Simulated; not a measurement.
A set of 12 reactions (group exchange), with CCSD(T)/CBS values in kJ/mol:

```json
{"reaction": "`[CH3][AlH][Cl]` + `OCCO[SiH3]` → `[SiH3]O[CH2][AlH][Cl]` + `CCO`", "ΔE": "36.0"}
{"reaction": "`O[SiH2]/C=C\\[SiH](O)F` + `C[SiH2]O` → `O[SiH2]C[SiH](O)F` + `C=C[SiH2]O`", "ΔE": "-16.1"}
{"reaction": "`CB(F)O[SiH3]` + `Clc1ccsc1` → `CB(Cl)O[SiH3]` + `Fc1ccsc1`", "ΔE": "80.4"}
{"reaction": "`[Cl][SnH2][Br]` + `C[Se]C` → `C[Se][SnH2][Cl]` + `CBr`", "ΔE": "37.1"}
{"reaction": "`C[S][Ga]([Cl])[Cl]` + `CC` → `C[CH2][Ga]([Cl])[Cl]` + CH₃SH", "ΔE": "89.8"}
{"reaction": "`[NH2][GaH][SiH2]O` + CH₄ → `[CH3][GaH][NH2]` + `O[SiH3]`", "ΔE": "21.1"}
{"reaction": "`[Cl][GeH]([Cl])[GeH3]` + `O[SiH3]` → `O[SiH2][GeH3]` + `[Cl][GeH2][Cl]`", "ΔE": "25.8"}
{"reaction": "`BC(N)=[Se]` + `CCCF` → `BC(F)CC` + `NC=[Se]`", "ΔE": "68.9"}
{"reaction": "`[BH2][AlH][SiH3]` + `FCS` → `FC([SiH3])S` + `[BH2][AlH2]`", "ΔE": "25.7"}
{"reaction": "`BB[O][AlH2]` + `CC(=O)C(C)C` → `BBC(C)=O` + `CC(C)[O][AlH2]`", "ΔE": "180.5"}
{"reaction": "`CB(F)O[SiH3]` + `N[SiH2][SiH2]F` → `N[SiH2][SiH](F)[SiH3]` + `CB(O)F`", "ΔE": "86.2"}
{"reaction": "`OC(F)(F)Cl` + `C=C` → `C=CC(O)(F)F` + HCl", "ΔE": "-57.9"}
```

Isolated molecules relaxed with PBE0-D4/def2-TZVP; ΔE leaves out vibrations. CCSD(T)/CBS is the MP2 limit (def2-TZVPP, def2-QZVPP) plus CCSD(T) − MP2 in def2-TZVPP, frozen cores. This one scheme is used for every species. DFT in def2-TZVPP. B3LYP here is the variant with VWN-RPA as its local correlation; programs differ in this. Elements past krypton have def2 core potentials. For Br, Ga, Ge, Se, Sn outer-core shells are correlated without core-valence functions, which leaves a few kJ/mol of doubt a bond. Scalar relativity is left out up to krypton. One conformer a species, not always the lowest. Close contacts that the SMILES don't draw, and that count in the energies: Se···B 2.27 Å in `BC(N)=[Se]`.

Problem. Give the mean, mean absolute and largest difference (level minus CCSD(T)/CBS, kJ/mol) for: PBE-D4, r2SCAN-D4, B3LYP-D4, ωB97M-V, PBE0, B3LYP, MP2/def2-TZVPP, SCS-MP2/def2-TZVPP, CCSD/def2-TZVPP, HF/def2-QZVPP, MP2/def2-QZVPP, SCS-MP2/def2-QZVPP, HF/CBS(def2), MP2/CBS(def2). (An estimate is asked.)

Solution. Computed: 
| level | mean | mean absolute | largest |
| --- | --- | --- | --- |
| PBE-D4 | -1.9 | 12.1 | -30.7 |
| r2SCAN-D4 | 0.0 | 6.9 | -18.9 |
| B3LYP-D4 | 0.4 | 4.1 | -12.0 |
| ωB97M-V | -0.5 | 2.4 | -7.4 |
| PBE0 | -0.1 | 7.7 | -19.4 |
| B3LYP | 0.8 | 4.1 | -13.1 |
| MP2/def2-TZVPP | 2.5 | 4.5 | 9.0 |
| SCS-MP2/def2-TZVPP | 2.1 | 4.1 | 13.1 |
| CCSD/def2-TZVPP | 0.8 | 2.3 | 4.4 |
| HF/def2-QZVPP | 3.6 | 10.1 | 31.5 |
| MP2/def2-QZVPP | 2.2 | 4.5 | 8.7 |
| SCS-MP2/def2-QZVPP | 1.8 | 4.4 | 13.6 |
| HF/CBS(def2) | 3.6 | 10.2 | 31.8 |
| MP2/CBS(def2) | 2.0 | 4.3 | 8.2 |

The largest T1 diagnostic in the set is 0.019, for `BBC(C)=O` (customary mark 0.02).

CCSD(T)/CBS is a level of theory with its own doubt, and the functionals carry their triple-zeta basis error, so these figures describe this set and don't rank the functionals.

Wall times of runs on species here (2 to 16 atoms): PBE-D4/def2-TZVPP single point (46 runs), 0.25 to 5.5 s each on 2 to 4 threads, plus one NVIDIA H100 GPU for 3 of the runs; B3LYP-D4/def2-TZVPP single point (46 runs), 0.25 to 11 s each on 2 to 4 threads, plus one NVIDIA H100 GPU for 3 of the runs; B97M-V/def2-TZVPP single point (37 runs), 0.7 to 19 s each on 2 to 4 threads; CCSD(T)/def2-QZVPP single point (8 runs), 0.95 s to 4.8 min each on 2 to 4 threads, plus one NVIDIA H100 GPU for 3 of the runs; PBE0-D4/def2-TZVP relaxation (46 runs), 0.65 to 75 s each on 2 to 4 threads, plus one NVIDIA H100 GPU for 4 of the runs; PBE0-D4/def2-TZVP vibrational analysis (37 runs), 1.5 s to 4.1 min each on 2 to 4 threads, plus one NVIDIA H100 GPU for one of the runs. They ran on various AMD EPYC, Arm Neoverse and Intel Xeon processors (where recorded). Some hosts and some GPUs were shared, and the program was a development build.
